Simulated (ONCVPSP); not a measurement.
# PBEsol ONCV dataset for neptunium, scalar-relativistic all-electron reference.

- Element: neptunium (Np)
- Generator: ONCVPSP 4.0.1
- Type: optimised norm-conserving Vanderbilt (ONCV)
- Functional: PBEsol
- Relativity: scalar-relativistic
- Frozen core: [Xe] 4f14 5d10
- Valence charge: 15
- Reference configuration: 5f4 6s2 6p6 6d2 7s1
- Partial waves: 6s+7s: rc 2.50 bohr, ncon 4, nbas 7, qcut 4.5 1/bohr, 2 projectors; 6p: rc 2.95 bohr, ncon 5, nbas 8, qcut 5.4 1/bohr, 3 projectors, debl 3.3 Ha; 6d: rc 4.00 bohr, ncon 3, nbas 7, qcut 3.5 1/bohr, 2 projectors, debl 3.3 Ha; 5f: rc 1.50 bohr, ncon 3, nbas 8, qcut 13.8 1/bohr, 2 projectors, debl 2.1 Ha
- Local potential: polynomial inside 0.95 bohr (lpopt 5, dvloc0 6 Ha)
- Core correction: polynomial model core, fcfact 0.15

(1) Estimate the cutoffs (Ha) at which the residual kinetic energy of the hardest occupied pseudo-wave falls to 1 and 0.1 mHa per electron.

(2) What does a ghost test show?

(3) Which valence shell sets the plane-wave cutoff?

## Answers

(1) 55 Ha and 64 Ha.

(2) Ghosts flagged at negative energy: s at -282.6 eV, f at -2004.8 eV; GHOST(+) flagged for p at 25.7 eV. A true bound ghost makes a file unfit for plane-wave use.

(3) 5f: 55 Ha for 1 mHa per electron, against 8 Ha for 6p.

Its largest configuration-test error is +1.9 meV (5f4 6s2 6p6 6d1 7s1). 1 of 4 tests not solved or not reliable.

Run time: the ONCVPSP run behind this took 5.4 s of wall time on one thread (processor not recorded).
